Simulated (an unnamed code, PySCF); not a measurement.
This unnamed-code input computes a SVWN5/def2-TZVPD energy:

Unnamed-code input:
```yaml
crystal:
  periodic: [false, false, false]
  atoms:
    - {symbol: Cl, position_ang: [-0.00000000, -0.00000000, -1.57411817]}
    - {symbol: H, position_ang: [0.00000000, 0.00000000, 0.00000000]}
    - {symbol: Cl, position_ang: [0.00000000, 0.00000000, 1.57411817]}
basis:
  gaussian:
    orbitals: def2-TZVPD
hamiltonian:
  xc: {name: SVWN5}
total_charge: -1
output: {forces: true}
```

Write an input for the same energy in PySCF and say what it gives.


```python
from pyscf import gto, scf, dft

mol = gto.M(
    atom='''
    Cl   -0.00000000   -0.00000000   -1.57411817
    H     0.00000000    0.00000000    0.00000000
    Cl    0.00000000    0.00000000    1.57411817
    ''',
    basis='def2-tzvpd',
    charge=-1,
    spin=0,
    verbose=4,
)

mf = dft.RKS(mol, xc='svwn').density_fit(auxbasis='def2-universal-jkfit')
mf.grids.level = 3
mf.conv_tol = 1e-9
mf.max_cycle = 100
mf.max_memory = 1500
mf.kernel()
if not mf.converged:
    mf = mf.newton()
    mf.kernel(mf.make_rdm1())
mf.analyze()
```
It gives -918.17150 Eh, and the unnamed code -918.17131 Eh, a difference of 0.19 mEh, from the treatment of integrals and grids.

It need not be the lowest isomer of its formula.
